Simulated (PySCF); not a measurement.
B(H)2(Cl)(OH2) (BClH4O), SMILES BCl.O (of its parts, which are bonded in the computed structure), neutral, multiplicity 1. Atoms are numbered in the order given.

```xyz
7

B      0.8455     0.4115     0.0000
H      1.4169     0.5975     1.0291
H      1.4169     0.5975    -1.0291
Cl    -0.1676    -1.1394     0.0000
O     -0.3078     1.6361     0.0000
H     -0.8754     1.5140     0.7770
H     -0.8754     1.5140    -0.7770
```

Coordinates come from a B3LYP-D3(BJ)/def2-TZVP optimisation.

The numbers are results of KT2/pcSseg-2 (PySCF), not measurements.

GIAO shieldings, no solvent; atoms alike by connectivity are averaged. δ = σ(ref) − σ: ¹¹B against BF3 (σ = 89.2 ppm); ¹H against TMS (σ = 31.47 ppm); ³⁵Cl against HCl (σ = 945.0 ppm); ¹⁷O against H2O (σ = 324.0 ppm), references at their B3LYP-D3(BJ)/def2-TZVP geometries, non-relativistic (without spin–orbit terms, shifts of atoms bonded to Cl or Br come out too high).

| nucleus | atoms | count | δ (ppm) |
|---|---|---|---|
| ¹¹B | B1 | 1 | 0.6 |
| ¹H | H2, H3 | 2 | 4.19 |
| ¹H | H6, H7 | 2 | 3.44 |
| ³⁵Cl | Cl4 | 1 | 78.9 |
| ¹⁷O | O5 | 1 | 81.2 |
